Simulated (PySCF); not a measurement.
Ligand exchange on a metal centre used in film growth or etching (Mo NH2-CH3). Gas-phase values, no solvent. One relaxed conformer stands for each flexible species; it need not be the lowest.

The charge on the central atom (Mulliken) from two functionals at the same geometries (BP86-D3(BJ)/def2-SVP), both in PySCF: PBE-D3(BJ)/def2-TZVP and B3LYP-D3(BJ)/def2-TZVP. B3LYP has the VWN-RPA correlation part, as in Gaussian. 

| species | PBE-D3(BJ)/def2-TZVP (e) | B3LYP-D3(BJ)/def2-TZVP (e) |
|---|---|---|
| 0 of 6 NH2 replaced by CH3 | 1.64 | 1.93 |
| 1 of 6 NH2 replaced by CH3 | 1.51 | 1.79 |
| 2 of 6 NH2 replaced by CH3 | 1.46 | 1.71 |
| 3 of 6 NH2 replaced by CH3 | 1.35 | 1.58 |
| 4 of 6 NH2 replaced by CH3 ([Mo(NH2)2(CH3)4]) | 1.26 | 1.46 |
| 6 of 6 NH2 replaced by CH3 ([Mo(CH3)6]) | 0.88 | 1.05 |

Over these rows, drawn at random from the members with no instability flagged (it was tested for open shells, ions and some series alone), PBE minus B3LYP-D3(BJ): mean -0.23 e, from -0.29 e to -0.16 e.
